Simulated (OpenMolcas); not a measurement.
**Pa3+ in a point-charge field**

Pa3+ among 6 point charges of -1 e arranged as a trigonal antiprism (D3d), 2.38 Å from the ion, with a polar angle of 52.6° against the regular 54.74°.
```
   0.0000    1.8893    1.4473  -1.00
  -1.6362   -0.9447    1.4473  -1.00
   1.6362   -0.9447    1.4473  -1.00
   0.0000   -1.8893   -1.4473  -1.00
   1.6362    0.9447   -1.4473  -1.00
  -1.6362    0.9447   -1.4473  -1.00
```

```json
{"Program": "OpenMolcas", "Method": "CASSCF", "Basis": "ANO-RCC-VDZP [8s7p5d3f1g]", "Scalar Hamiltonian": "DKH2, point nucleus", "Active space": "2 electrons in 7 orbitals (5f)", "State averaging": "2S+1 = 3 even, 21 roots; 2S+1 = 1 even, 28 roots kept (CI in the orbitals of an earlier block)", "Spin-orbit coupling": "RASSI with atomic mean-field integrals over the reference wave functions"}
```

The lowest spin-free states (labels of D3, the rotations of D3d), above the lowest:

```json
{"State": "3E", "Degeneracy": "2", "E (cm-1)": "0.0", "Free-ion L (%)": "H (100)"}
{"State": "3A2", "Degeneracy": "1", "E (cm-1)": "50.4", "Free-ion L (%)": "H (97)"}
{"State": "3A1", "Degeneracy": "1", "E (cm-1)": "635.1", "Free-ion L (%)": "H (97)"}
{"State": "3E", "Degeneracy": "2", "E (cm-1)": "667.5", "Free-ion L (%)": "H (99)"}
{"State": "3E", "Degeneracy": "2", "E (cm-1)": "1176", "Free-ion L (%)": "H (90)"}
{"State": "3A2", "Degeneracy": "1", "E (cm-1)": "1756", "Free-ion L (%)": "H (89)"}
{"State": "3E", "Degeneracy": "2", "E (cm-1)": "1765", "Free-ion L (%)": "H (97)"}
{"State": "1A1", "Degeneracy": "1", "E (cm-1)": "4885", "Free-ion L (%)": "G (97)"}
{"State": "3A2", "Degeneracy": "1", "E (cm-1)": "4890", "Free-ion L (%)": "F (88)"}
{"State": "3E", "Degeneracy": "2", "E (cm-1)": "4959", "Free-ion L (%)": "F (87)"}
{"State": "1A2", "Degeneracy": "1", "E (cm-1)": "5175", "Free-ion L (%)": "G (98)"}
{"State": "3E", "Degeneracy": "2", "E (cm-1)": "5285", "Free-ion L (%)": "F (98)"}
{"State": "1E", "Degeneracy": "2", "E (cm-1)": "5286", "Free-ion L (%)": "G (99)"}
{"State": "1E", "Degeneracy": "2", "E (cm-1)": "5416", "Free-ion L (%)": "G (98)"}
{"State": "3A1", "Degeneracy": "1", "E (cm-1)": "5478", "Free-ion L (%)": "F (97)"}
{"State": "3A2", "Degeneracy": "1", "E (cm-1)": "6015", "Free-ion L (%)": "F (98)"}
{"State": "1E", "Degeneracy": "2", "E (cm-1)": "6457", "Free-ion L (%)": "G (99)"}
{"State": "1A1", "Degeneracy": "1", "E (cm-1)": "6570", "Free-ion L (%)": "G (99)"}
{"State": "1A1", "Degeneracy": "1", "E (cm-1)": "14317", "Free-ion L (%)": "D (97)"}
{"State": "1E", "Degeneracy": "2", "E (cm-1)": "14667", "Free-ion L (%)": "D (96)"}
```

The lowest levels with spin-orbit coupling:

```json
{"E (cm-1)": "0.0", "Degeneracy": "1", "Label": "A1", "2S+1": "3", "J": "3.99", "|mJ| (%)": "3 (83)", "g": ""}
{"E (cm-1)": "368.9", "Degeneracy": "1", "Label": "A2", "2S+1": "3", "J": "4.00", "|mJ| (%)": "3 (99)", "g": ""}
{"E (cm-1)": "487.2", "Degeneracy": "2", "Label": "E", "2S+1": "3", "J": "4.00", "|mJ| (%)": "4 (59)", "g": "0.00 0.00 3.89"}
{"E (cm-1)": "699.3", "Degeneracy": "2", "Label": "E", "2S+1": "3", "J": "3.96", "|mJ| (%)": "2 (80)", "g": "0.00 0.00 1.29"}
{"E (cm-1)": "1503", "Degeneracy": "2", "Label": "E", "2S+1": "3", "J": "3.96", "|mJ| (%)": "1 (74)", "g": "0.00 0.00 2.34"}
{"E (cm-1)": "1785", "Degeneracy": "1", "Label": "A1", "2S+1": "3", "J": "3.98", "|mJ| (%)": "0 (83)", "g": ""}
{"E (cm-1)": "5177", "Degeneracy": "2", "Label": "E", "2S+1": "3", "J": "4.86", "|mJ| (%)": "4 (77)", "g": "0.00 0.00 5.78"}
{"E (cm-1)": "5206", "Degeneracy": "1", "Label": "A1", "2S+1": "3", "J": "4.49", "|mJ| (%)": "3 (79)", "g": ""}
{"E (cm-1)": "5227", "Degeneracy": "2", "Label": "E", "2S+1": "3", "J": "4.70", "|mJ| (%)": "5 (50)", "g": "0.00 0.00 5.78"}
{"E (cm-1)": "5332", "Degeneracy": "1", "Label": "A2", "2S+1": "3", "J": "4.96", "|mJ| (%)": "3 (86)", "g": ""}
{"E (cm-1)": "5618", "Degeneracy": "2", "Label": "E", "2S+1": "3", "J": "4.10", "|mJ| (%)": "1 (60)", "g": "0.00 0.00 1.19"}
{"E (cm-1)": "6146", "Degeneracy": "2", "Label": "E", "2S+1": "3", "J": "4.67", "|mJ| (%)": "2 (39)", "g": "0.00 0.00 3.17"}
{"E (cm-1)": "6484", "Degeneracy": "1", "Label": "A2", "2S+1": "3", "J": "4.91", "|mJ| (%)": "0 (81)", "g": ""}
{"E (cm-1)": "6539", "Degeneracy": "1", "Label": "A1", "2S+1": "3", "J": "2.90", "|mJ| (%)": "0 (78)", "g": ""}
{"E (cm-1)": "6715", "Degeneracy": "2", "Label": "E", "2S+1": "3", "J": "2.92", "|mJ| (%)": "2 (59)", "g": "0.00 0.00 1.59"}
{"E (cm-1)": "6934", "Degeneracy": "2", "Label": "E", "2S+1": "3", "J": "3.64", "|mJ| (%)": "1 (58)", "g": "0.00 0.00 0.28"}
{"E (cm-1)": "8632", "Degeneracy": "1", "Label": "A1", "2S+1": "3 (59 %)", "J": "4.37", "|mJ| (%)": "3 (77)", "g": ""}
{"E (cm-1)": "8841", "Degeneracy": "1", "Label": "A2", "2S+1": "3 (70 %)", "J": "4.36", "|mJ| (%)": "3 (74)", "g": ""}
{"E (cm-1)": "8987", "Degeneracy": "2", "Label": "E", "2S+1": "3 (72 %)", "J": "4.47", "|mJ| (%)": "4 (63)", "g": "0.00 0.00 5.82"}
{"E (cm-1)": "9277", "Degeneracy": "2", "Label": "E", "2S+1": "3 (74 %)", "J": "4.41", "|mJ| (%)": "2 (61)", "g": "0.00 0.00 0.87"}
```

Powder χT (cm3 K/mol): 0.0099 at 2 K, 0.0495 at 10 K, 0.248 at 50 K, 0.494 at 100 K, 0.928 at 200 K, 1.2 at 300 K. The effective moment at 300 K is 2.828 √(χT) = 3.10 μB.

Hund's rules give f2 the level 3H4 with g = 0.800, so an isolated free-ion multiplet has χT = g² J(J+1) / 8 = 1.600 cm3 K/mol. The computed 1.199 at 300 K differs by -25 %, through the field's splitting, the mixing of terms and any other multiplet in reach.

Point charges carry no covalency, so the field is a model and not that of real ligands. No measured value stands beside these numbers.

With an even number of electrons the g values are those of a degenerate or nearly degenerate non-Kramers pair.

Cost: the OpenMolcas run behind this needed 9.8 s of wall time on one thread of Arm Neoverse V1. Launch command: `OMP_NUM_THREADS=1 MOLCAS_MEM=2252 MOLCAS_PROJECT=a pymolcas a.inp > a.log`. The host was shared with other jobs, which can slow a run.
